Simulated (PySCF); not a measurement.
Isomers of C5H14FNSi2.

All values: PBE0/pcSseg-1 (PySCF) at GFN2-xTB geometries, gas phase, one conformer each.

Problem. Rank by the highest IAO charge on any atom, lowest value first.
A. `[F:1][SiH2:2][N:3]([CH2:4][CH2:5][SiH3:6])[CH:7]1[CH2:8][CH2:9]1` with F1–Si2–N3–C4 -71°, Si2–N3–C4–C5 83°, N3–C4–C5–Si6 -176°, Si2–N3–C7–C8 58°
B. `[F:1][SiH2:2][CH2:3][N:4]([CH2:5][SiH3:6])[CH:7]1[CH2:8][CH2:9]1` with F1–Si2–C3–N4 89°, Si2–C3–N4–C5 -55°, C3–N4–C5–Si6 -67°, C3–N4–C7–C8 149°
C. `[CH3:1][C@H:2]([SiH3:3])[N:4]([SiH2:5][F:6])[CH:7]1[CH2:8][CH2:9]1` with C1–C2–N4–Si5 65°, C2–N4–Si5–F6 23°, C2–N4–C7–C8 90°
D. `[CH3:1][Si@H:2]([F:3])[N:4]([CH2:5][SiH3:6])[CH:7]1[CH2:8][CH2:9]1` with C1–Si2–N4–C5 142°, Si2–N4–C5–Si6 90°, Si2–N4–C7–C8 -73°
E. `[CH3:1][CH2:2][C@@H:3]1[CH2:4][C@H:5]1[N:6]([SiH3:7])[SiH2:8][F:9]` with C1–C2–C3–C4 153°, C4–C5–N6–Si7 -88°, C5–N6–Si8–F9 170°

Solution. B (+1.036 e), A (+1.143 e), C (+1.170 e), E (+1.192 e), D (+1.298 e).

Problem. Rank by the highest Hirshfeld charge on any atom, highest value first.
A. `[CH3:1][CH2:2][C@@H:3]1[CH2:4][C@H:5]1[N:6]([SiH3:7])[SiH2:8][F:9]` with C1–C2–C3–C4 153°, C4–C5–N6–Si7 -88°, C5–N6–Si8–F9 170°
B. `[CH3:1][Si@H:2]([F:3])[N:4]([CH2:5][SiH3:6])[CH:7]1[CH2:8][CH2:9]1` with C1–Si2–N4–C5 142°, Si2–N4–C5–Si6 90°, Si2–N4–C7–C8 -73°
C. `[F:1][SiH2:2][CH2:3][N:4]([CH2:5][SiH3:6])[CH:7]1[CH2:8][CH2:9]1` with F1–Si2–C3–N4 89°, Si2–C3–N4–C5 -55°, C3–N4–C5–Si6 -67°, C3–N4–C7–C8 149°
D. `[CH3:1][CH2:2][Si@@H:3]([NH:4][SiH3:5])[C:6]1([F:7])[CH2:8][CH2:9]1` with C1–C2–Si3–N4 82°, C2–Si3–N4–Si5 -44°, C2–Si3–C6–F7 -168°

Solution. B (+0.459 e), A (+0.438 e), C (+0.416 e), D (+0.389 e).

Problem. Rank by LUMO energy, lowest first.
A. `[CH3:1][CH2:2][Si@@H:3]([NH:4][SiH3:5])[C:6]1([F:7])[CH2:8][CH2:9]1` with C1–C2–Si3–N4 82°, C2–Si3–N4–Si5 -44°, C2–Si3–C6–F7 -168°
B. `[CH3:1][Si@H:2]([F:3])[N:4]([CH2:5][SiH3:6])[CH:7]1[CH2:8][CH2:9]1` with C1–Si2–N4–C5 142°, Si2–N4–C5–Si6 90°, Si2–N4–C7–C8 -73°
C. `[F:1][SiH2:2][N:3]([CH2:4][CH2:5][SiH3:6])[CH:7]1[CH2:8][CH2:9]1` with F1–Si2–N3–C4 -71°, Si2–N3–C4–C5 83°, N3–C4–C5–Si6 -176°, Si2–N3–C7–C8 58°

Solution. A (0.35 eV), B (0.63 eV), C (0.77 eV).

All values together:

```tsv
SMILES	μ (D)	HOMO (eV)	LUMO (eV)	lowest IAO charge (e)	highest IAO charge (e)	lowest Hirshfeld charge (e)	highest Hirshfeld charge (e)
C[C@H]([SiH3])N([SiH2]F)C1CC1	2.58	-6.27	0.27	-0.535 (F)	+1.170 (Si)	-0.179 (F)	+0.434 (Si)
F[SiH2]N(CC[SiH3])C1CC1	2.08	-6.91	0.77	-0.553 (F)	+1.143 (Si)	-0.221 (F)	+0.431 (Si)
F[SiH2]CN(C[SiH3])C1CC1	2.15	-6.17	0.29	-0.546 (F)	+1.036 (Si)	-0.207 (F)	+0.416 (Si)
CC[C@@H]1C[C@H]1N([SiH3])[SiH2]F	2.45	-6.83	0.52	-0.785 (N)	+1.192 (Si)	-0.264 (N)	+0.438 (Si)
C[Si@H](F)N(C[SiH3])C1CC1	2.25	-6.18	0.63	-0.753 (C)	+1.298 (Si)	-0.219 (C)	+0.459 (Si)
CC[Si@@H](N[SiH3])C1(F)CC1	1.52	-7.23	0.35	-0.942 (N)	+1.031 (Si)	-0.332 (N)	+0.389 (Si)
```

Conformers: `[CH3:1][C@H:2]([SiH3:3])[N:4]([SiH2:5][F:6])[CH:7]1[CH2:8][CH2:9]1` with C1–C2–N4–Si5 65°, C2–N4–Si5–F6 23°, C2–N4–C7–C8 90°; `[F:1][SiH2:2][N:3]([CH2:4][CH2:5][SiH3:6])[CH:7]1[CH2:8][CH2:9]1` with F1–Si2–N3–C4 -71°, Si2–N3–C4–C5 83°, N3–C4–C5–Si6 -176°, Si2–N3–C7–C8 58°; `[F:1][SiH2:2][CH2:3][N:4]([CH2:5][SiH3:6])[CH:7]1[CH2:8][CH2:9]1` with F1–Si2–C3–N4 89°, Si2–C3–N4–C5 -55°, C3–N4–C5–Si6 -67°, C3–N4–C7–C8 149°; `[CH3:1][CH2:2][C@@H:3]1[CH2:4][C@H:5]1[N:6]([SiH3:7])[SiH2:8][F:9]` with C1–C2–C3–C4 153°, C4–C5–N6–Si7 -88°, C5–N6–Si8–F9 170°; `[CH3:1][Si@H:2]([F:3])[N:4]([CH2:5][SiH3:6])[CH:7]1[CH2:8][CH2:9]1` with C1–Si2–N4–C5 142°, Si2–N4–C5–Si6 90°, Si2–N4–C7–C8 -73°; `[CH3:1][CH2:2][Si@@H:3]([NH:4][SiH3:5])[C:6]1([F:7])[CH2:8][CH2:9]1` with C1–C2–Si3–N4 82°, C2–Si3–N4–Si5 -44°, C2–Si3–C6–F7 -168°.

Cost: 6 timed runs behind this (PBE0/pcSseg-1 NMR shielding; inputs of 23 atoms) took 96 s to 3.2 min of wall time each (median 97 s), on one thread of Arm Neoverse N1 or Intel Xeon at 2.5 GHz. The hosts were shared with other jobs, which can slow a run.
